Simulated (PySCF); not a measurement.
**NMR problem set**

Gas phase, no relativistic terms, one computed conformer, equivalent nuclei averaged. Geometry: GFN2-xTB; σ from GIAO-PBE0/pcSseg-1; PySCF 2.14.

Chemical shifts δ = σref − σ; $^{1}$H (31.72 ppm), $^{13}$C (186.93 ppm) vs TMS, all at this level. Where no couplings were computed, multiplicities follow the n + 1 count of equivalent neighbours, and m marks all less simple cases (inequivalent or close neighbours, rings, F or P nearby). Shifts are as computed. Against solution values, carbons near 30 ppm lie about +3 ppm off and those near 130 ppm about +5 ppm; carbons on Cl a further +6 ppm. Of 1211 compounds with measured shifts, 218 miss one by over three times the rms of a fit or turn the order of signals round; such compounds aren't used in these exercises. Carbons bonded to Cl come out too deshielded.

(1) C₈H₁₄N₂. $^{1}$H NMR (600 MHz, computed): δ 7.19 (s, 1H), 3.92 (s, 3H), 2.93 (sept, 1H), 2.27 (s, 3H), 1.34 (d, 6H). $^{13}$C{$^{1}$H} NMR (computed): δ 146.5 (C), 143.0 (CH), 118.0 (C), 38.5 (CH3), 30.7 (CH), 22.6 (CH3), 13.0 (CH3). Identify the compound.

(2) C₆H₁₀ClN₃. $^{1}$H NMR (300 MHz, computed): δ 7.28 (s, 1H), 1.69 (s, 9H). $^{13}$C{$^{1}$H} NMR (computed): δ 144.9, 123.6, 57.7, 31.8. Give a structure.

Results:

(1) SMILES c1(C(C)C)c(C)cnn1C. The formula gives 3 degrees of unsaturation (1 ring in the answer). 7 carbon signals for 8 carbons: some carbons are equivalent by symmetry or fast rotation. Carbon types of the structure: 2 × C, 2 × CH, 4 × CH3, which accounts for all hydrogens. δC 146.5: substituted aromatic carbon next to a ring nitrogen. δC 143.0: aromatic CH next to a ring nitrogen; the adjacent pyridine-type nitrogen withdraws density from it. δC 118.0: substituted aromatic carbon. δH 2.93: hydrogen on an sp3 CH on an aromatic ring; benzylic-type position, deshielded by the ring.

The shifts were computed for this structure.

(2) `CC(C)(C)n1cc(Cl)nn1`. The formula gives 3 degrees of unsaturation (1 ring in the answer). 4 carbon signals for 6 carbons: some carbons are equivalent by symmetry or fast rotation. Carbon types of the structure: 2 × C, 1 × CH, 3 × CH3, which accounts for all hydrogens. δC 144.9: aromatic carbon bearing chlorine. δC 123.6: aromatic CH next to a ring nitrogen. δC 57.7: fully substituted sp3 carbon bonded to N; deshielded by the electronegative neighbour. δH 7.28: hydrogen on an aromatic CH next to a ring nitrogen; aromatic region.

The shifts were computed for this structure.

Of two timed runs behind this (PBE0/pcSseg-1 NMR shielding; inputs of 20 to 24 atoms), the shorter took 34 s of wall time and the longer 84 s, on one thread of AMD EPYC 9R14 (where recorded). Some hosts were shared with other jobs, which can slow a run.
